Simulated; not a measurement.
Results of a calculation; reference values are marked as such.
Species: the neptunium ion Np+. Configuration: [Rn] 5f4 6d2 (not the ground configuration).

Level of theory: non-relativistic Kohn-Sham, r2SCAN, spin-unpolarised, spherical densities, point nucleus; meta-GGA in the generalised Kohn-Sham scheme; relativity is left out, which matters for an element this heavy (a radial shooting solver on a logarithmic mesh with Libxc functionals).

Energy parts (hartree):
total: -26335.8981
kinetic: 26330.6390
electron-nucleus: -62455.7433
Hartree: 10232.5741
exchange-correlation: -443.3680

Orbitals (lengths in bohr, moments of r in powers of bohr; <r^-3> diverges for s and p1/2):
orbital  occ.  eigenvalue (hartree)      <r^2>  <r^-3>
1s          2             -3779.393  0.0003532       -
2s          2             -658.1540   0.005419       -
2p          6             -636.7372   0.003979   29090
3s          2             -166.9036    0.03258       -
3p          6             -156.4351    0.02972    6613
3d         10             -136.9064    0.02249    1202
4s          2             -42.69160     0.1456       -
4p          6             -37.81364     0.1461    1717
4d         10             -28.73500     0.1450   286.5
4f         14             -16.19597     0.1362   73.85
5s          2              -9.49988     0.6161       -
5p          6              -7.59494     0.6716   406.1
5d         10              -4.26313     0.8370   56.86
5f          4              -0.52331      1.922   7.484
6s          2              -1.51796      3.129       -
6p          6              -0.99136      3.979   62.63
6d          2              -0.26821      9.535   4.337

The highest occupied level is 6d at -7.298 eV. The density falls to 0.001 e/bohr^3 at r = 4.41 bohr. The electron density at the nucleus is 5.807e+05 e/bohr^3.

The run behind this took 0.18 s (wall time) on one thread (processor not recorded).
